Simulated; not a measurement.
Cost and result up the ladder for Mo(CtBu)(OH)3 (C5H12MoO3) (21 atoms). Total charge 0; singlet. Geometry: PBE-D4/def2-SVP.

```xyz
21

Mo   -0.909   -0.307   -2.015
C    -0.215   -0.068   -0.445
C     0.428    0.138    0.885
C    -0.332   -0.687    1.948
C     1.897   -0.337    0.796
C     0.375    1.641    1.240
H    -1.390   -0.363    2.024
H     0.139   -0.556    2.945
H    -0.318   -1.766    1.695
H     2.403   -0.198    1.775
H     2.452    0.240    0.030
H     1.951   -1.409    0.523
H    -0.673    1.998    1.302
H     0.897    2.246    0.473
H     0.862    1.822    2.221
O    -0.100   -1.974   -2.526
H    -0.449   -2.295   -3.385
O    -0.308    1.274   -2.928
H    -0.685    1.332   -3.832
O    -2.796   -0.404   -1.798
H    -3.229   -0.326   -0.928
```

The program on 4 threads of Arm Neoverse N1 on a shared host. Times are rough, and most runs start from the orbitals of an earlier one. No level here is sound enough to serve as a yardstick. Binding counts from free atoms at the same level (Mo septet, C triplet, H doublet, O triplet; other spins of the atoms weren't run), without zero-point energy or a counterpoise term.

In the def2 sets Mo takes a core potential; there is no spin–orbit coupling. HSE06 is defined as in plane-wave codes, on full-range PBE exchange.

Run but left out: BHLYP-D4/def2-TZVP (restricted singlet, unstable in another Hartree–Fock run and untested here); MP2/def2-TZVP (restricted singlet, unstable towards broken spin symmetry).

| level | functions | wall time |
| --- | --- | --- |
| PBE-D4/def2-SVP | 203 | 6 s |
| PBE0-D4/def2-SVP | 203 | 9 s |
| PBE-D4/def2-TZVP | 360 | 12 s |
| PBE-D4/def2-TZVPD | 453 | 20 s |
| r2SCAN-D4/def2-TZVP | 360 | 21 s |
| HSE06-D4/def2-TZVP | 360 | 21 s |
| CAM-B3LYP-D4/def2-TZVP | 360 | 22 s |
| PBE0-D4/def2-TZVP (with forces) | 360 | 30 s |
| PBE0-D4/def2-TZVPD | 453 | 33 s |
| HSE06-D4/def2-TZVPD | 453 | 36 s |

Q: Estimate what each level gives for the binding energy per atom (eV).

A: 
```json
{"level": "PBE-D4/def2-SVP", "binding energy per atom (eV)": "4.35", "remarks": "restricted SCF unstable in HF"}
{"level": "PBE0-D4/def2-SVP", "binding energy per atom (eV)": "4.20", "remarks": "restricted SCF unstable in HF"}
{"level": "PBE-D4/def2-TZVP", "binding energy per atom (eV)": "4.31", "remarks": "restricted SCF unstable in HF"}
{"level": "PBE-D4/def2-TZVPD", "binding energy per atom (eV)": "4.31", "remarks": "restricted SCF unstable in HF"}
{"level": "r2SCAN-D4/def2-TZVP", "binding energy per atom (eV)": "4.18", "remarks": "restricted SCF unstable in HF"}
{"level": "HSE06-D4/def2-TZVP", "binding energy per atom (eV)": "4.16", "remarks": "restricted SCF unstable in HF"}
{"level": "CAM-B3LYP-D4/def2-TZVP", "binding energy per atom (eV)": "4.18", "remarks": "restricted SCF unstable in HF"}
{"level": "PBE0-D4/def2-TZVP (with forces)", "binding energy per atom (eV)": "4.16", "remarks": "restricted SCF unstable in HF"}
{"level": "PBE0-D4/def2-TZVPD", "binding energy per atom (eV)": "4.16", "remarks": "restricted SCF unstable in HF"}
{"level": "HSE06-D4/def2-TZVPD", "binding energy per atom (eV)": "4.17", "remarks": "restricted SCF unstable in HF"}
```
